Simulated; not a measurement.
Reaction (silylene formation by 1,1-elimination): `F[SiH](Cl)C#C[SiH2]Cl` → `C#C[SiH](F)Cl` + `[SiH]Cl`

Isolated molecules relaxed with PBE0-D4/def2-TZVP; ΔE leaves out vibrations. CCSD(T)/CBS is the MP2 limit (def2-TZVPP, def2-QZVPP) plus CCSD(T) − MP2 in def2-TZVPP, frozen cores. This one scheme is used for every species. Functionals use def2-TZVPP.

`F[SiH](Cl)C#C[SiH2]Cl`:

```xyz
10

F    -1.715    1.652   -2.310
Si   -1.277    1.885   -0.804
Cl   -0.120    3.550   -0.719
C    -0.308    0.455   -0.254
C     0.321   -0.500    0.153
Si    1.282   -1.933    0.744
Cl    0.299   -2.791    2.319
H    -2.482    2.076    0.016
H     1.394   -2.922   -0.348
H     2.608   -1.472    1.202
```

`C#C[SiH](F)Cl`:

```xyz
7

C     0.892   -0.756   -1.613
C     0.356   -0.267   -0.651
Si   -0.491    0.471    0.765
F     0.395    1.657    1.331
Cl   -0.709   -0.921    2.229
H     1.370   -1.191   -2.462
H    -1.812    1.006    0.401
```

`[SiH]Cl`:

Cartesian coordinates in Å:
```
Si 0.824 -0.045 0.024
Cl -0.797 0.840 0.976
H -0.027 -0.796 -1.000
```

```
         level  ΔE (eV)
     revPBE-D4     2.30
       PBE0-D4     2.46
      BHLYP-D4     2.45
       ωB97X-V     2.47
       r2SCAN0     2.55
         BHLYP     2.34
MP2/def2-QZVPP     2.59
CCSD/CBS(def2)     2.36
```

Problem. What does CCSD(T)/CBS give? (Estimate.)

Solution. Computed: +2.39 eV. The listed levels differ from it by -0.09, 0.07, 0.06, 0.08, 0.16, -0.05, 0.20, -0.03 eV.

Largest T1 diagnostic among the species: 0.013.

From PBE to PBE0 (25 % exact exchange), in def2-TZVPP and without D4, ΔE moves by +0.14 eV. In def2-TZVPP, CCSD(T) changes the Hartree–Fock value by +0.05 eV (the triples alone add +0.03 eV) and MP2 changes it by +0.27 eV.

CCSD(T)/CBS has its own doubt, a few kJ/mol and more with outer-core shells, so smaller differences from it don't rank the levels.

Wall times of runs on species here (3 to 10 atoms): revPBE-D4/def2-TZVPP single point (3 runs), 0.77 to 2.2 s each on 2 threads, plus one NVIDIA H100 GPU for one of the runs; BHLYP-D4/def2-TZVPP single point (3 runs), 1.3 to 2.3 s each on 2 threads, plus one NVIDIA H100 GPU for one of the runs; MP2/def2-QZVPP single point, 13 s on 2 threads; CCSD(T)/def2-QZVPP single point (2 runs), 16 s to 2.8 min each on 2 threads, plus one NVIDIA H100 GPU for one of the runs. The processor wasn't recorded. Some GPUs were shared, so the times are rough. The program was a development build.
